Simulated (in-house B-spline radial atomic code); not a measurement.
**B97-1 excitations of Fr⁺**

Method: B97-1. Computed with an all-electron radial atomic-structure program (B-spline basis): linear response of the closed shell [Xe] 4f14 5d10 6s2 6p6 with the functional's adiabatic kernel; scalar-relativistic (spin-free one-electron X2C), finite nucleus, no spin-orbit coupling, no double excitations, S, P, D and F terms only; shells from n = 4 respond. Only terms of natural parity with L up to 3 were computed.

Spin-orbit coupling is strong here, so these LS terms don't match observed levels.

Command:
```bash
python run_td.py task.json out
```
Settings (radii: box in bohr, nucleus in fm):
```
Z                        87
electrons                86
configuration            [Xe] 4f14 5d10 6s2 6p6
hamiltonian              x2c
method                   b97_1
box_radius               41.61
rms_radius               5.6951
intervals                73
```

Time taken, with all properties: 10 s on 1 thread of Arm Neoverse N1, with other jobs on the host.

The lowest states, in the order of their Tamm-Dancoff energies; the method's threshold (minus the highest occupied level) is 18.531 eV. Labels give the largest channel, * marks a mixed state, and oscillator strengths are full-response dipole values. Semilocal kernels can invert the small singlet-triplet splittings of Rydberg terms. Energies in eV:

```csv
state,full response,Tamm-Dancoff,oscillator strength
6p → 7s 3P,11.849,11.864,-
6p → 7s 1P,12.046,12.056,0.524
6p → 6d 3P,13.174,13.213,-
6p → 6d 3F,13.294,13.340,-
6p → 6d 1F,13.722,13.730,-
6p → 7p 3S,?,?,-
6p → 7p 3D,14.440,14.450,-
6p → 7p 1D,14.548,14.552,-
6p → 7p 1S,15.061,15.117,-
6p → 6d 1P,15.102,15.277,2.5
6p → 8s 3P,16.086,16.089,-
6p → 8s 1P,16.175,16.179,0.16
6p → 7d 3P,?,?,-
6p → 7d 3F,16.671,16.676,-
6p → 8p 3S,16.738,16.741,-
6p → 8p 3D,16.761,16.763,-
6p → 7d 1F,16.768,16.769,-
6p → 8p 1D,16.770,16.771,-
6p → 8p 1S,16.896,16.911,-
```

Q: Where does 6p → 7p 3S lie?

A: At 14.192 eV in full response, 14.210 eV in Tamm-Dancoff.

Q: Where does 6p → 7d 3P lie?

A: At 16.628 eV in full response, 16.633 eV in Tamm-Dancoff.

Q: How large is the singlet-triplet splitting of 6p → 7s (P terms) in Tamm-Dancoff?

A: 0.192 eV, from the unrounded values.

Q: What polarisabilities and dispersion coefficient does the method give?

A: Dipole 20.17 bohr³, quadrupole 122.6 bohr⁵, C6 208 hartree·bohr⁶ for two such species.
